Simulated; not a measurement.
Stepwise reaction of `C[N](C)[SnH2][N](C)C` with water, as a gas-phase model of exchange steps in deposition or etching. ΔE in kJ/mol.

Program: an electronic-structure code. Geometries: PBE0-D4/def2-TZVP. ΔE: electronic, gas phase. CCSD(T)/CBS is the MP2 limit (def2-TZVPP, def2-QZVPP) plus CCSD(T) − MP2 in def2-TZVPP, frozen cores. This one scheme is used for every species. DFT in def2-TZVPP. B3LYP here is the variant with VWN-RPA as its local correlation; programs differ in this. Elements past krypton have def2 core potentials. For Sn outer-core shells are correlated without core-valence functions, which leaves a few kJ/mol of doubt a bond. Each species was taken in one conformer, which may not be the lowest.

```
step                                                    reaction  PBE-D4  B3LYP-D4  ωB97M-V  CCSD(T)/CBS
   1  `C[N](C)[SnH2][N](C)C` + H₂O → `C[N](C)[SnH2][OH]` + `CNC`   -31.5     -32.1    -32.8        -24.8
```

(1) Give the row of step 2, `C[N](C)[SnH2][OH]` + H₂O → `[OH][SnH2][OH]` + `CNC`. (Best estimate.)

(2) By hand: ΔE of the 2 steps together at CCSD(T)/CBS.

## Answers

(1) The calculation gave: 
```json
{"step": "2", "reaction": "`C[N](C)[SnH2][OH]` + H₂O → `[OH][SnH2][OH]` + `CNC`", "PBE-D4": "-32.4", "B3LYP-D4": "-33.6", "ωB97M-V": "-34.2", "CCSD(T)/CBS": "-25.5"}
```

(2) (-24.8) + (-25.5) = -50.3 kJ/mol, or -25.1 kJ/mol a step.

In ΔE the steps differ by no more than 0.7 kJ/mol. All are downhill at CCSD(T)/CBS. PBE-D4 differs from CCSD(T)/CBS by -6.9 to -6.7 kJ/mol a step. Isolated molecules leave out the surface, adducts and barriers. Largest T1 diagnostic: 0.014.

Wall-clock times of runs on species here (3 to 10 atoms): CCSD(T)/def2-QZVPP single point, 1.4 s on 2 threads; PBE0-D4/def2-TZVP vibrational analysis (3 runs), 0.8 to 67 s each on 2 to 4 threads. The processor was Arm Neoverse V2 (where recorded). Some hosts were shared, so the times are rough. The program was a development build.
